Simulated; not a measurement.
Values are calculated unless marked as measured or tabulated.
All-electron atom: the polonium ion Po4+ in [Hg] (the NIST ground configuration). Code: a radial shooting solver on a logarithmic mesh with Libxc functionals. Model: scalar-relativistic Kohn-Sham, PBE, spin-polarised, spherical densities, point nucleus.

Normalised radial functions P(r) = r R(r), r in bohr:

r,5d,6s
0.002224,0.0001,0.0720
0.00299,0.0003,0.0837
0.003987,0.0005,0.0939
0.005361,0.0012,0.1007
0.00715,0.0025,0.1002
0.009613,0.0055,0.0876
0.01282,0.0114,0.0585
0.01724,0.0235,0.0085
0.02299,0.0461,-0.0563
0.03091,0.0873,-0.1227
0.04123,0.1520,-0.1552
0.05543,0.2434,-0.1153
0.07393,0.3358,0.0093
0.0994,0.3759,0.1669
0.1326,0.2783,0.2142
0.1782,-0.0089,0.0447
0.2377,-0.3701,-0.2266
0.3196,-0.5498,-0.2877
0.4263,-0.3044,0.0277
0.5731,0.3045,0.4186
0.7644,0.8694,0.3757
1.028,1.0584,-0.1676
1.371,0.8401,-0.7217
1.843,0.4600,-0.8629
2.458,0.1736,-0.5901
3.305,0.0388,-0.2350
4.408,0.0047,-0.0515
5.926,0.0002,-0.0048

5d: eigenvalue -73.477 eV, 2 radial nodes at r = 0.177, 0.500 bohr, <r> = 1.16 bohr, 90 % of the charge inside 1.71 bohr. 6s: eigenvalue -53.853 eV, 5 radial nodes at r = 0.0180, 0.0727, 0.187, 0.418, 0.952 bohr, <r> = 1.88 bohr, 90 % of the charge inside 2.67 bohr.

Time and hardware: the run behind this took 0.4 s (wall time) on one thread (processor not recorded).
